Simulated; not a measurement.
Compare A (`CBCCO`) with its isomer B (`CB(C)CO`).

Program: an electronic-structure code. Geometries: PBE0-D4/def2-TZVP. ΔE: electronic, gas phase. CCSD(T)/CBS is the MP2 limit (def2-TZVPP, def2-QZVPP) plus CCSD(T) − MP2 in def2-TZVPP, frozen cores. DFT in def2-TZVPP. B3LYP here is the variant with VWN-RPA as its local correlation; programs differ in this. Each species was taken in one conformer, which may not be the lowest.

A:

Z-matrix (Å, degrees):
```
C
B 1 1.558
H 1 1.102 2 105.9
H 1 1.091 2 116.3 3 -118.9
H 1 1.094 2 112.5 3 113.7
C 2 1.563 1 125.4 3 103.4
H 2 1.203 1 117.9 3 -73.7
C 6 1.514 2 118.4 1 4.6
H 6 1.102 2 107.2 1 130.3
H 6 1.101 2 106.7 1 -119.4
O 8 1.414 6 113.6 2 -174.1
H 8 1.093 6 110.3 2 -56.1
H 8 1.100 6 110.0 2 61.4
H 11 0.961 8 108.1 6 -55.0
```

B:

Z-matrix (Å, degrees):
```
C
B 1 1.568
H 1 1.096 2 111.1
H 1 1.099 2 109.5 3 116.0
H 1 1.091 2 114.7 3 -123.6
C 2 1.565 1 121.4 3 129.4
C 2 1.566 1 120.1 3 -51.5
H 6 1.096 2 110.8 1 51.3
H 6 1.092 2 115.2 1 175.2
H 6 1.098 2 108.7 1 -63.5
O 7 1.417 2 119.1 1 4.5
H 7 1.107 2 107.1 1 -121.6
H 7 1.100 2 108.1 1 127.1
H 11 0.959 7 108.3 2 -27.6
```

Which isomer does CCSD(T)/CBS put lower? Give the gap. (An estimate is asked.)

The program gave: B, by 39.5 kJ/mol.

Give E(B) − E(A) in kJ/mol with B3LYP, B3LYP-D4, MP2/def2-TZVPP, ωB97M-V, PBE-D4, CCSD/def2-TZVPP, B2PLYP. (An estimate is asked.)

Computed: B3LYP -41.1, B3LYP-D4 -42.4, MP2/def2-TZVPP -39.3, ωB97M-V -42.1, PBE-D4 -45.0, CCSD/def2-TZVPP -38.1, B2PLYP -40.2. None reverses the order clearly.

Largest T1 diagnostic: 0.010.

In def2-TZVPP, CCSD(T) changes the Hartree–Fock value by −6.9 kJ/mol (the triples alone add −0.8 kJ/mol) and MP2 changes it by −7.3 kJ/mol.

Wall times of runs on species here (14 atoms): PBE-D4/def2-TZVPP single point (2 runs), 2.7 to 4.4 s each; B97M-V/def2-TZVPP single point, 6 s; B3LYP-D4/def2-TZVPP single point (2 runs), 4.4 to 8 s each; MP2/def2-QZVPP single point (2 runs), 22 to 49 s each; PBE0-D4/def2-TZVP relaxation (2 runs), 70 s to 1.7 min each; CCSD(T)/def2-TZVPP single point (2 runs), 2.4 to 6.5 min each. They ran on 4 threads of Arm Neoverse N1 or virtual AMD Turin. The hosts were shared, and the program was a development build.
